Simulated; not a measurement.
Two isomers of CH7ClGeSi: A = `[SiH3][CH2][GeH2][Cl]`, B = `ClC[SiH2][GeH3]`.

Calculated with an electronic-structure code (gas phase, PBE0-D4/def2-TZVP geometries, no zero-point term in ΔE). CBS: MP2 limit from def2 TZ/QZ plus the TZ coupled-cluster correction, frozen cores. DFT in def2-TZVPP. B3LYP here is the variant with VWN-RPA as its local correlation; programs differ in this. For Ge outer-core shells are correlated without core-valence functions, which leaves a few kJ/mol of doubt a bond. Scalar relativity is left out up to krypton. Each species was taken in one conformer, which may not be the lowest.

Which isomer does CCSD(T)/CBS put lower? Give the gap. (Estimate.)

Computed: A, by 30.8 kcal/mol.

Give E(B) − E(A) in kcal/mol with B3LYP, PBE0-D4, PBE-D4, MP2/def2-TZVPP, r2SCAN-D4, CCSD(T)/def2-TZVPP, CCSD/def2-TZVPP. (Best estimate.)

Computed: B3LYP 29.3, PBE0-D4 28.7, PBE-D4 26.7, MP2/def2-TZVPP 33.6, r2SCAN-D4 29.8, CCSD(T)/def2-TZVPP 31.4, CCSD/def2-TZVPP 31.8. None reverses the order clearly.

Largest T1 diagnostic: 0.011.

In def2-TZVPP, CCSD(T) changes the Hartree–Fock value by −3.3 kcal/mol (the triples alone add −0.4 kcal/mol) and MP2 changes it by −1.0 kcal/mol. From PBE to PBE0 (25 % exact exchange), in def2-TZVPP and without D4, E(B) − E(A) moves by +2.0 kcal/mol.

Wall times of runs on species here (11 atoms): PBE-D4/def2-TZVPP single point (2 runs), 2.9 to 3.2 s each; PBE0-D4/def2-TZVPP single point (2 runs), 4.2 to 4.4 s each; PBE0-D4/def2-TZVP relaxation (2 runs), 28 to 69 s each; CCSD(T)/def2-TZVPP single point (2 runs), 3.8 min each. They ran on 4 threads of Arm Neoverse V1. The hosts were shared, and the program was a development build.
